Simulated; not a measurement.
Values are calculated unless marked as measured or tabulated.
The plutonium ion Pu+, configuration [Hg] 5f6.5 6p5.5 7s1 (fractional occupations, a model configuration). Level of theory: Dirac Kohn-Sham, BLYP, spin-unpolarised, spherical densities, finite nucleus; open shells fill j = l - 1/2 first; Fermi nuclear charge, rms radius 5.8948 fm (a radial shooting solver on a logarithmic mesh with Libxc functionals).

Radial electron density D(r) = 4 pi r^2 rho(r):

| r (bohr) | D(r) (e/bohr) |
|---|---|
| 0.000862 | 21.24 |
| 0.001178 | 31.68 |
| 0.001622 | 46.56 |
| 0.002233 | 66.23 |
| 0.003076 | 90.14 |
| 0.004235 | 115.6 |
| 0.005786 | 136.7 |
| 0.007968 | 147.4 |
| 0.01097 | 143.0 |
| 0.01511 | 131.3 |
| 0.02065 | 132.5 |
| 0.02843 | 158.6 |
| 0.03915 | 182.5 |
| 0.05392 | 166.8 |
| 0.07425 | 148.2 |
| 0.1014 | 173.2 |
| 0.1397 | 160.6 |
| 0.1924 | 112.4 |
| 0.2649 | 128.4 |
| 0.3619 | 101.3 |
| 0.4984 | 49.62 |
| 0.6864 | 40.19 |
| 0.9453 | 25.66 |
| 1.302 | 14.06 |
| 1.778 | 7.534 |
| 2.449 | 2.694 |
| 3.373 | 0.8236 |
| 4.645 | 0.2612 |
| 6.345 | 0.04848 |
| 8.738 | 0.002786 |

D(r) has 4 maxima, at r = 0.00850, 0.0408, 0.114, 0.282 bohr, and minima at 0.0176, 0.0719, 0.202 bohr, inside which lie 2.09, 10.88, 30.20 electrons.

Cost: the calculation behind this needed 0.27 s on one thread (processor not recorded).
